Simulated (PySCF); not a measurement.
## The third ionisation energy along the 6p block

All values are computed (PySCF 2.14, energy differences of UHF-based or UKS calculations, no spin-orbit coupling). Values in eV. The last column holds reference values (NIST; (s) semi-empirical, (t) theoretical, else measured). Unmarked ones compare directly (S terms, centres of terms, or small fine structure); those marked * lie between the lowest fine-structure levels and include a spin-orbit shift.

| element | configurations | UHF | CCSD(T) (valence) | LDA | PBE0 | MP2 (valence and next inner shell) | SCS-MP2 (valence and next inner shell) | reference |
| --- | --- | --- | --- | --- | --- | --- | --- | --- |
| Tl (def2-QZVPPD with the def2 core potential (60 electrons), ECP) | [Xe] 4f14 5d10 6s1 → [Xe] 4f14 5d10 | 28.160 | n/a | 30.766 | 29.961 | 29.906 | 29.646 | 29.852 |
| Pb (def2-QZVPPD with the def2 core potential (60 electrons), ECP) | [Xe] 4f14 5d10 6s2 → [Xe] 4f14 5d10 6s1 | 29.765 | 30.534 | 32.606 | 31.752 | 32.036 | 31.897 | 31.937 |
| Bi (def2-QZVPPD with the def2 core potential (60 electrons), ECP) | [Xe] 4f14 5d10 6s2 6p1 → [Xe] 4f14 5d10 6s2 | 23.054 | 23.340 | 23.884 | 23.666 | 23.550 | 23.457 | 25.571 * |
| Po (def2-QZVPPD with the def2 core potential (60 electrons), ECP) | [Xe] 4f14 5d10 6s2 6p2 → [Xe] 4f14 5d10 6s2 6p1 | 25.602 | 25.967 | 26.359 | 26.181 | 26.192 | 26.051 | 27.3 ± 0.7 (s) * |
| At (def2-QZVPPD with the def2 core potential (60 electrons), ECP) | [Xe] 4f14 5d10 6s2 6p3 → [Xe] 4f14 5d10 6s2 6p2 | 28.228 | 28.660 | 28.840 | 28.735 | 28.914 | 28.718 | 26.58 ± 0.05 (s) * |
| Rn (def2-QZVPPD with the def2 core potential (60 electrons), ECP) | [Xe] 4f14 5d10 6s2 6p4 → [Xe] 4f14 5d10 6s2 6p3 | 27.532 | 28.442 | 29.042 | 28.680 | 28.513 | 28.523 | 29.4 ± 1 (s) * |

For Po, At, Rn a determinant mixes LS terms or the coupling is close to jj, so these rows are model values.

"Valence" correlates the outer s and p shells and, in groups 3 to 12 and the f block, the outer d or f shell, open or full, or the next shell where the ion has no valence electron left; the wider scheme adds the next inner shell.
